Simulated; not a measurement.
C$_{2}$H$_{5}$GeN (`[GeH3][N]1C=C1`). Total charge 0; spin multiplicity 1.

```xyz
9

Ge    0.057   -0.579   -1.241
N     0.175    0.863   -0.038
C    -0.668    0.768    1.204
C     0.567    0.525    1.374
H    -1.026   -0.235   -2.278
H    -0.304   -1.894   -0.507
H     1.422   -0.718   -1.938
H    -1.686    0.945    1.495
H     1.464    0.325    1.929
```

Q: List the harmonic frequencies (cm⁻¹, unscaled) at PBE0-D4/def2-TZVP. (An estimate is asked.)

A: The calculation gave: 72, 236, 247, 468, 501, 547, 632, 670, 754, 828, 867, 873, 930, 982, 1102, 1811, 2094, 2150, 2154, 3306, 3369.

Q: Is this a minimum?

A: Yes, all 21 modes are real.

Q: Give the ideal-gas thermochemistry at 298.15 K and 1 bar (rigid rotor, harmonic oscillator; point group Cs, symmetry number 1).

A: Zero-point energy 147.1 kJ/mol; H(298) − E = 165.2 kJ/mol; entropy 321.8 J/(mol·K), of which translation 168.1, rotation 106.0, vibration 47.8; G(298) − E = 69.2 kJ/mol. Modes under 100 cm⁻¹ are hindered rotations or soft bends, so the harmonic entropy is rough.

Q: Rotational constants (cm⁻¹)?

A: 0.5887, 0.09215, 0.08844.

Wall-clock times of runs on this molecule (9 atoms): PBE0-D4/def2-TZVP relaxation, 22 s; PBE0-D4/def2-TZVP vibrational analysis, 2.4 min. They ran on 2 threads of Arm Neoverse V2. The hosts were shared with other jobs. The program was a development build.
